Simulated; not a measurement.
A series at Si: from `C[Si](F)(F)F`, ligands are replaced one by one, each step taking up H₂ and setting free H–F; n counts the steps. PBE0-D4/def2-TZVP geometries.

```csv
n,molecule,"HOMO energy, ωB97M-V/def2-TZVPP (eV)"
0,`C[Si](F)(F)F`,-12.74
1,`C[SiH](F)F`,-11.64
2,`C[SiH2]F`,?
3,`C[SiH3]`,-11.49
```

Problem. By hand: fit a straight line y = ȳ + b (n − n̄) to the 3 given rows and predict n = 2.

Solution. n̄ = 1.333, ȳ = -11.957; Σ(n − n̄)(y − ȳ) = 1.717, Σ(n − n̄)² = 4.667, so b = 0.368 eV a step. Prediction: -11.957 + (0.368) × (0.667) = -11.71 eV.

Problem. By hand: compare with the computed value, -11.51 eV, and give the steps along the whole series.

Solution. The line misses by 0.20 eV (computed minus predicted). Steps: 1.10, 0.13, 0.02 eV.

One step carries most of the change, so a line is a poor guide. The highest orbital can change its character along such a series. The miss is 16.0 % of the series' range.

Wall-clock times of runs on species here: PBE0-D4/def2-TZVP vibrational analysis (4 runs), 18 s to 2.1 min each. They ran on 2 to 4 threads of AMD EPYC 7R13 or Arm Neoverse V2 (where recorded). Some shared hosts; development build.
